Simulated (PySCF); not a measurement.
Compound: Zr(NH2)2(OMe)2, C2H10N2O2Zr (singlet state).
SMILES: `C[O][Zr]([NH2])([NH2])[O]C`

The closed-shell ground state was solved at several levels (PySCF, density fitting, gas phase). Geometry: PBE0-D3(BJ)/def2-SVP; no solvent, vibrations or thermal averaging. Atoms past krypton carry effective core potentials; spin–orbit coupling is left out.

```tsv
level	basis functions	HOMO (eV)	LUMO (eV)	gap (eV)	dipole (D)
PBE0/def2-SVPD	240	-6.71	-0.11	6.60	0.22
PBE0/pcSseg-1 (def2-TZVP on Zr)	192	-6.57	0.05	6.62	0.26
```

(1) Estimate the row for KT2/pcSseg-1 (def2-TZVP on Zr), a basis of 192 functions; the other rows only guide the guess.

(2) Over all these levels, which gives the widest orbital gap and which the narrowest?

(3) How far do the dipole and the HOMO energy spread over the levels?

## Answers

(1) HOMO -5.28 eV, LUMO -0.95 eV, gap 4.33 eV, dipole 0.30 D.

(2) PBE0/pcSseg-1 (def2-TZVP on Zr) (global hybrid, 25 % exact exchange) has the widest, 6.62 eV, and KT2/pcSseg-1 (def2-TZVP on Zr) (GGA) the narrowest, 4.33 eV. The two share the basis. From the narrowest to the widest the HOMO moves by -1.29 eV and the LUMO by +1.00 eV.

(3) The dipole runs from 0.22 to 0.30 D (mean 0.26 D) and the HOMO from -6.71 to -5.28 eV.

Wall-clock times with 17 atoms in the input: PBE0/pcSseg-1 Zr:def2-TZVP NMR shielding, 1.8 min; KT2/pcSseg-1 Zr:def2-TZVP NMR shielding, 1.9 min; TDDFT PBE0/def2-SVPD, 2.6 min. They ran on one thread of AMD EPYC. The times give a sense of scale, and aren't a controlled comparison. The hosts were shared with other jobs, which can slow a run.
